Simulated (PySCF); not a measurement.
Unrelated species, one level of theory. Method: TDDFT CAM-B3LYP/def2-SVPD, vertical, gas phase, core orbitals frozen in the response in PySCF. Geometries: GFN2-xTB; one conformer of each isolated species. Triplets are in the Tamm–Dancoff approximation.

Task: Rank by computed lowest singlet excitation energy, lowest first.
A. `CS(=O)(=O)NS(=O)(=O)F`
B. `CO[SiH2][SiH2]OC`
C. `C[C@H]1[C@H](F)S1`
D. `COC[SiH2]O[SiH3]`
E. `CO[SiH2]O[SiH2]C`
F. `[Si@H](O)(COC)[SiH3]`
G. `C[C@@]1(F)CS1`
H. `OCC[SiH2]O[SiH3]`

Result: G (4.92 eV), C (5.05 eV), B (5.86 eV), F (6.44 eV), H (6.94 eV), D (7.14 eV), E (7.37 eV), A (7.77 eV).

| SMILES | S1 (eV) | HOMO (eV) | gap (eV) | α (au) | first f ≥ 0.01 (nm) | S1 mainly |
| --- | --- | --- | --- | --- | --- | --- |
| C[C@@]1(F)CS1 | 4.92 | -8.31 | 9.05 | 55.8 | 191 | H→L (88%) |
| C[C@@H]1S[C@H]1F | 5.05 | -8.41 | 9.22 | 56.1 | 187 | H→L (90%) |
| CO[SiH2][SiH2]OC | 5.86 | -8.95 | 9.26 | 86.3 | 212 | H→L (94%) |
| COC[Si@H](O)[SiH3] | 6.44 | -9.08 | 9.83 | 89.6 | 173 | H→L (86%) |
| OCC[SiH2]O[SiH3] | 6.94 | -9.23 | 10.16 | 83.2 | 170 | H-2→L (39%) |
| COC[SiH2]O[SiH3] | 7.14 | -9.15 | 10.21 | 83.4 | 174 | H→L (55%) |
| CO[SiH2]O[SiH2]C | 7.37 | -9.47 | 10.59 | 80.9 | 162 | H→L (50%) |
| CS(=O)(=O)NS(=O)(=O)F | 7.77 | -11.19 | 11.52 | 70.0 | 151 | H→L+1 (55%) |

H and L stand for HOMO and LUMO.

- `C[C@@]1(F)CS1`: Löwdin shares by element: HOMO sulfur 75%, carbon 16% or more; LUMO sulfur 54%, carbon 27% or more, hydrogen 5% or more.
- `C[C@@H]1S[C@H]1F`: Löwdin shares by element: HOMO sulfur 74%, carbon 16% or more; LUMO sulfur 60%, carbon 26% or more.
- `CO[SiH2][SiH2]OC`: Löwdin shares by element: HOMO oxygen 40%, silicon 35% (atoms not listed hold the other 26%); LUMO silicon 48%, hydrogen 13% or more (atoms not listed hold the other 39%).
- `COC[Si@H](O)[SiH3]`: Löwdin shares by element: HOMO silicon 44%, oxygen 20% or more, carbon 13% or more (atoms not listed hold the other 24%); LUMO silicon 44%, oxygen 16% or more, hydrogen 7% or more (atoms not listed hold the other 34%).
- `OCC[SiH2]O[SiH3]`: Löwdin shares by element: HOMO oxygen 30%, carbon 19% or more, silicon 13% or more (atoms not listed hold the other 38%); LUMO oxygen 28% or more, carbon 14% or more, hydrogen 14% or more, silicon 12% or more (atoms not listed hold the other 31%).
- `COC[SiH2]O[SiH3]`: Löwdin shares by element: HOMO oxygen 60% or more, carbon 20%, hydrogen 5% or more (atoms not listed hold the other 16%); LUMO silicon 43%, oxygen 10% or more, hydrogen 8% or more (atoms not listed hold the other 40%).
- `CO[SiH2]O[SiH2]C`: Löwdin shares by element: HOMO oxygen 37%, silicon 16% or more, hydrogen 11% or more (atoms not listed hold the other 36%); LUMO carbon 23% or more, silicon 20% or more, oxygen 9% or more, hydrogen 7% or more (atoms not listed hold the other 41%).
- `CS(=O)(=O)NS(=O)(=O)F`: Löwdin shares by element: HOMO oxygen 66% or more, nitrogen 19%; LUMO sulfur 43%, hydrogen 14% or more, nitrogen 7% (atoms not listed hold the other 36%).

Timing: 8 timed runs behind this (TDDFT CAM-B3LYP/def2-SVPD; inputs of 10 to 16 atoms) needed 15 s to 2.9 min of wall time each (median 56 s), on one thread of various Arm Neoverse and Intel Xeon processors (where recorded). Some hosts were shared, so the times are rough.
